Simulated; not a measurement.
Cu4+, 25 electrons, occupied as [Ar] 3d7.

Calculated with a radial shooting solver on a logarithmic mesh with Libxc functionals: scalar-relativistic Kohn-Sham, PBE, spin-polarised, spherical densities, point nucleus; open shells are filled with parallel spins first.

Energy parts (hartree):
| part | energy |
|---|---|
| total | -1650.24282 |
| kinetic | 1675.00895 |
| electron-nucleus | -3909.54409 |
| Hartree | 649.81235 |
| exchange-correlation | -65.52003 |

Orbitals (lengths in bohr, moments of r in powers of bohr; <r^-3> diverges for s and p1/2):
1s up: occ. 1; eigenvalue (hartree) -327.8755; <1/r> 29.16
1s down: occ. 1; eigenvalue (hartree) -327.8756; <1/r> 29.16
2s up: occ. 1; eigenvalue (hartree) -41.73253; <1/r> 6.324
2s down: occ. 1; eigenvalue (hartree) -41.65559; <1/r> 6.332
2p up: occ. 3; eigenvalue (hartree) -36.37164; <r^-3> 704.8; <1/r> 6.205
2p down: occ. 3; eigenvalue (hartree) -36.31391; <r^-3> 706.6; <1/r> 6.212
3s up: occ. 1; eigenvalue (hartree) -6.81666; <1/r> 2.035
3s down: occ. 1; eigenvalue (hartree) -6.67013; <1/r> 2.027
3p up: occ. 3; eigenvalue (hartree) -5.22984; <r^-3> 95.16; <1/r> 1.897
3p down: occ. 3; eigenvalue (hartree) -5.08578; <r^-3> 93.90; <1/r> 1.887
3d up: occ. 5; eigenvalue (hartree) -2.66733; <r^-3> 9.954; <1/r> 1.602
3d down: occ. 2; eigenvalue (hartree) -2.52677; <r^-3> 9.714; <1/r> 1.582
4s up: occ. 0; eigenvalue (hartree) -1.78836; <1/r> 0.7023
4s down: occ. 0; eigenvalue (hartree) -1.74403; <1/r> 0.6915
4p up: occ. 0; eigenvalue (hartree) -1.42540; <r^-3> 12.25; <1/r> 0.6209
4p down: occ. 0; eigenvalue (hartree) -1.38821; <r^-3> 11.75; <1/r> 0.6106

The highest occupied level is 3d down at -68.757 eV. Spin moment in Bohr magnetons: 3. Summed over all electrons, <r^2> = 10.92 bohr^2, which gives a Langevin (diamagnetic) susceptibility term of -8.65 x 10^-6 cm^3/mol.

Run time: the run behind this needed 0.16 s (wall time) on one thread (processor not recorded).
